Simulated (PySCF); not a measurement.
C2H4F2OSi. Atoms are numbered in the order given.

```xyz
10

C     -0.0566     2.4339     0.0000
C      0.7229     1.3436     0.0000
Si     0.0242    -0.3536     0.0000
O     -1.6135    -0.2602     0.0000
F      0.5375    -1.2126    -1.2727
F      0.5375    -1.2126     1.2727
H     -1.1485     2.3552     0.0000
H      0.3626     3.4460     0.0000
H      1.8130     1.4666     0.0000
H     -2.1303    -1.0741     0.0000
```

The structure is a stationary point at B3LYP-D3(BJ)/def2-SVP. This is a generated structure with no PubChem entry under its InChIKey; it may be hypothetical. The values are those of a single conformer.

Level of theory: PBE/def2-TZVP run with PySCF.

Atomic charges (e):

```csv
atom,IAO,Löwdin,Mulliken,meta-Löwdin
C1,-0.25,-0.17,-0.23,-0.19
C2,-0.49,-0.28,-0.23,-0.40
Si3,1.67,-0.14,0.77,1.51
O4,-0.77,-0.06,-0.47,-0.72
F5,-0.51,0.03,-0.28,-0.48
F6,-0.51,0.03,-0.28,-0.48
H7,0.16,0.13,0.14,0.13
H8,0.16,0.12,0.13,0.13
H9,0.17,0.15,0.12,0.14
H10,0.38,0.19,0.32,0.36
```

Computed Mayer and Wiberg (Löwdin basis) orders of the bonds:
```
bond    Mayer  Wiberg
------  -----  ------
C1–C2    1.92    2.20
C2–Si3   1.01    1.09
Si3–O4   1.27    1.70
Si3–F5   1.15    1.70
Si3–F6   1.15    1.70
C1–H7    0.94    0.88
C1–H8    0.94    0.89
C2–H9    0.92    0.83
O4–H10   0.87    1.01
```
